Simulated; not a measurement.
Reactions of C$_{2}$H$_{8}$B$_{2}$O, SMILES `CCBBO`.

Computed with an electronic-structure code on PBE0-D4/def2-TZVP structures; ΔE is electronic, products minus reactants. CBS: MP2 limit from def2 TZ/QZ plus the TZ coupled-cluster correction, frozen cores. This one scheme is used for every species. Double bonds are as drawn, so ΔE can hold a change between cis and trans. DFT in def2-TZVPP. Elements past krypton have def2 core potentials. For Ga, Sn, Zr outer-core shells are correlated without core-valence functions, which leaves a few kJ/mol of doubt a bond. Scalar relativity is left out up to krypton. One conformer a species, not always the lowest. Close contacts that the SMILES don't draw, and that count in the energies: N···B 1.92 Å in `B/C=N\BO`.

| reaction | CCSD/CBS(def2) (eV) | r2SCAN-D4 (eV) |
| --- | --- | --- |
| `CCBBO` + `FCN[SiH3]` → `CCBN[SiH3]` + `OBCF` | -2.05 | -1.99 |
| `CCBBO` + `[SH][GaH2]` → `O[BH][GaH2]` + `CCBS` | 0.05 | 0.05 |
| `CCBBO` + `CSBS` → `CCBSC` + `OBBS` | -0.31 | -0.29 |
| `CCBBO` + H₂S → `CCBS` + `BO` | -1.28 | -1.31 |
| `CCBBO` + `C[Si](O)(F)Cl` → `CCO[Si](C)(F)Cl` + `BBO` | 0.77 | 0.81 |
| `CCBBO` + `B/C=N/C` → `B/C=N\BO` + `CBCC` | -1.62 | -1.84 |
| `CCBBO` + `C[Si](N)(O)F` → `CCBO` + `C[Si](N)(F)BO` | -0.19 | -0.19 |
| `CCBBO` + `F[Si](F)(Cl)O[SiH3]` → `OB[Si](F)(F)Cl` + `CCBO[SiH3]` | -0.13 | -0.17 |
| `CCBBO` + `[OH][SnH]([OH])[Cl]` → `C[O][SnH]([OH])[Cl]` + `CBBO` | 0.53 | 0.51 |
| `CCBBO` + `CC[O][Zr]([OH])([OH])[O]CC` → `CC[O][Zr]([OH])([O]CC)[O]CC` + `BBO` | 0.70 | 0.72 |

Give the CCSD(T)/CBS values in the same order. (Best estimate.)

The calculation gave: -2.04, 0.02, -0.32, -1.31, 0.79, -1.68, -0.22, -0.16, 0.53, 0.70 eV.

Largest T1 diagnostic: 0.016, for `B/C=N\BO`.

Wall-clock times of runs on species here (3 to 27 atoms): PBE0-D4/def2-TZVPP single point (29 runs), 0.25 to 14 s each on 2 to 11 threads, plus one NVIDIA H100 GPU for 4 of the runs; PBE0-D4/def2-TZVP vibrational analysis (21 runs), 2.9 s to 4.3 min each on 2 to 4 threads. They ran on various AMD EPYC, Arm Neoverse and Intel Xeon processors (where recorded). Some hosts and some GPUs were shared, so the times are rough. The program was a development build.
